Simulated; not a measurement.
NiBr2(pzH)2 (C6H8Br2N4Ni), 21 atoms. Hardware: 2 threads of AMD EPYC 7R13 on a shared host and a share (18 GiB) of an NVIDIA H100 80GB HBM3.

Correlated methods freeze 33 core orbitals; core or outer-core shells of Br, Ni are correlated, in sets that lack core-valence functions. Single mean-field runs in def2-TZVP are fitted with def2-universal-jkfit.

**Question.** How many basis functions does each of these runs have, and roughly what does it cost? PBE-D4/def2-TZVP, charge 0 triplet, energy and forces, from earlier orbitals; MP2/def2-TZVP, charge 0 triplet, energy, from earlier orbitals; PBE-D4/def2-SVP, charge 0 triplet, relaxation, 13 steps; PBE0-D4/def2-TZVP, charge 0 triplet, energy, from earlier orbitals; RPA@PBE/def2-TZVP, charge 0 triplet, energy, from earlier orbitals; PBE-D4/def2-SVP, charge 0 triplet, energy, from earlier orbitals; PBE-D4/def2-SVP, charge 0 triplet, energy with a search over starts; PBE0-D4/def2-SVP, charge 0 triplet, energy, from earlier orbitals; revPBE-D4/def2-TZVP, charge 0 triplet, energy, from earlier orbitals; HF/STO-3G, charge 0 triplet, energy; r2SCAN-D4/def2-TZVP, charge 0 triplet, energy, from earlier orbitals.

**Answer.** Other jobs shared the machine, so times can vary by a factor of up to 3.

| run | functions | fitting or Cholesky vectors | wall time | peak host memory (GiB) |
| --- | --- | --- | --- | --- |
| PBE-D4/def2-SVP, charge 0 triplet, energy, from earlier orbitals | 275 | 3182 | 3 s | 1 |
| revPBE-D4/def2-TZVP, charge 0 triplet, energy, from earlier orbitals | 499 | 1698 | 3.8 s | 1.1 |
| PBE0-D4/def2-SVP, charge 0 triplet, energy, from earlier orbitals | 275 | 2806 | 4.2 s | 0.99 |
| HF/STO-3G, charge 0 triplet, energy | 112 | 1355 | 4.6 s | 0.79 |
| PBE0-D4/def2-TZVP, charge 0 triplet, energy, from earlier orbitals | 499 | 1698 | 4.9 s | 1.1 |
| PBE-D4/def2-TZVP, charge 0 triplet, energy and forces, from earlier orbitals | 499 | 1698 | 5.5 s | 1.1 |
| r2SCAN-D4/def2-TZVP, charge 0 triplet, energy, from earlier orbitals | 499 | 1698 | 6 s | 1.3 |
| RPA@PBE/def2-TZVP, charge 0 triplet, energy, from earlier orbitals | 499 | 3484 | 7.5 s | 3 |
| MP2/def2-TZVP, charge 0 triplet, energy, from earlier orbitals | 499 | 3484 | 7.5 s | 1.1 |
| PBE-D4/def2-SVP, charge 0 triplet, energy with a search over starts | 275 | 3182 | 9.5 s | 1 |
| PBE-D4/def2-SVP, charge 0 triplet, relaxation, 13 steps | 275 | 3182 | 37 s | 0.98 |
